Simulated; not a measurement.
Reaction (cleavage of the Ga–Zn bond): `[F][GaH][ZnH]` + H₂Se → `[F][GaH][SeH]` + `[ZnH2]`

Program: an electronic-structure code. Geometries: PBE0-D4/def2-TZVP. ΔE: electronic, gas phase. CCSD(T)/CBS is the MP2 limit (def2-TZVPP, def2-QZVPP) plus CCSD(T) − MP2 in def2-TZVPP, frozen cores. Functionals use def2-TZVPP. HSE06 is defined as in plane-wave codes. For Ga, Se outer-core shells are correlated without core-valence functions, which leaves a few kJ/mol of doubt a bond. Scalar relativity is left out up to krypton. One conformer a species, not always the lowest.

```tsv
level	ΔE (kJ/mol)	difference from CCSD(T)/CBS
PBE-D4	-54.4	3.1
r2SCAN0-D4	-63.5	-6.0
HSE06-D4	-57.6	-0.1
ωB97X-V	-58.9	-1.4
PBE0	-55.5	2.0
r2SCANh	-63.2	-5.7
CAM-B3LYP	-54.8	2.7
SCS-MP2/def2-TZVPP	-65.5	-8.0
MP2/CBS(def2)	-65.1	-7.6
CCSD/CBS(def2)	-55.8	1.7
CCSD(T)/CBS	-57.5	0
```

Largest T1 diagnostic among the species: 0.016.

From BLYP to BHLYP (50 % exact exchange), in def2-TZVPP and without D4, ΔE moves by −7.2 kJ/mol. The D4 term adds −4.0 kJ/mol with B3LYP and −2.0 kJ/mol with PBE0; it sums over pairs of atoms, weighted by their polarisabilities, and B3LYP, whose exchange is more repulsive, gets the larger term.

B3LYP here is the variant with VWN-RPA as its local correlation; programs differ in this.

Wall times of runs on species here (3 to 5 atoms): PBE-D4/def2-TZVPP single point (4 runs), 0.8 to 2.1 s each; PBE0-D4/def2-TZVP vibrational analysis (4 runs), 4.5 to 61 s each. They ran on 2 threads of AMD EPYC 7R13 or Arm Neoverse V2 (where recorded). Some hosts were shared with other jobs. The program was a development build.
